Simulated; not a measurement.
Consider the cleavage of the Si–Ga bond: `[CH3][Ga]([F])[SiH3]` + `[NH2][In]([OH])[SH]` → `[NH2][In]([SH])[O][SiH3]` + `[CH3][GaH][F]`.

Program: an electronic-structure code. Geometries: PBE0-D4/def2-TZVP. ΔE: electronic, gas phase. CCSD(T)/CBS is the MP2 limit (def2-TZVPP, def2-QZVPP) plus CCSD(T) − MP2 in def2-TZVPP, frozen cores. Functionals use def2-TZVPP. B3LYP here is the variant with VWN-RPA as its local correlation; programs differ in this. Elements past krypton have def2 core potentials. For Ga, In outer-core shells are correlated without core-valence functions, which leaves a few kJ/mol of doubt a bond. Scalar relativity is left out up to krypton. Each species was taken in one conformer, which may not be the lowest.

Task: Is it downhill or uphill in electronic energy at CCSD(T)/CBS, and by how much? (An estimate is asked.)

Result: the program gave: Downhill: ΔE = -86.8 kJ/mol.

Task: What do these levels give: r2SCANh-D4, BLYP, B3LYP, r2SCANh, CAM-B3LYP, MP2/def2-QZVPP? (Best estimate.)

Result: Computed: r2SCANh-D4 -82.9, BLYP -71.8, B3LYP -81.0, r2SCANh -82.4, CAM-B3LYP -90.8, MP2/def2-QZVPP -95.1 kJ/mol.

Largest T1 diagnostic among the species: 0.015.

From BLYP to BHLYP (50 % exact exchange), in def2-TZVPP and without D4, ΔE moves by −23.8 kJ/mol. In def2-TZVPP, CCSD(T) changes the Hartree–Fock value by +25.0 kJ/mol (the triples alone add +3.0 kJ/mol) and MP2 changes it by +18.2 kJ/mol.

Wall-clock times of runs on species here (7 to 11 atoms): PBE0-D4/def2-TZVPP single point (4 runs), 1.3 to 15 s each on 2 to 4 threads; PBE0-D4/def2-TZVP vibrational analysis (3 runs), 39 s to 2.2 min each on 4 threads. The processor was AMD EPYC 7B13 (where recorded). Some hosts were shared, and the program was a development build.
